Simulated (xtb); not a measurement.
xtb input (GFN2-xTB):

```bash
xtb mol.xyz --gfn 2 --ohess tight --chrg 0 --uhf 1
```
mol.xyz:
```
7

C      0.15173515     1.01098141     0.29164171
C     -0.61561075    -0.37268710     0.09937824
C      0.73786462    -0.21756551     0.06799245
O      1.81378146    -0.73722834    -0.06860254
H      0.11365070     1.75672169    -0.59466995
H     -1.16835156    -0.61353723    -0.83098230
H     -1.02218067    -0.86989689     1.03756884
```

End of the output:

```
optimized geometry written to: xtbopt.xyz

           -------------------------------------------------
          | TOTAL ENERGY              -11.882558406886 Eh   |
          | TOTAL ENTHALPY            -11.830756055759 Eh   |
          | TOTAL FREE ENERGY         -11.861811371295 Eh   |
          | GRADIENT NORM               0.000358557687 Eh/α |
          | HOMO-LUMO GAP               4.014751146191 eV   |
           -------------------------------------------------

------------------------------------------------------------------------
------------------------------------------------------------------------
 total:
 SCF:
 ANC optimizer:
 analytical hessian:
```
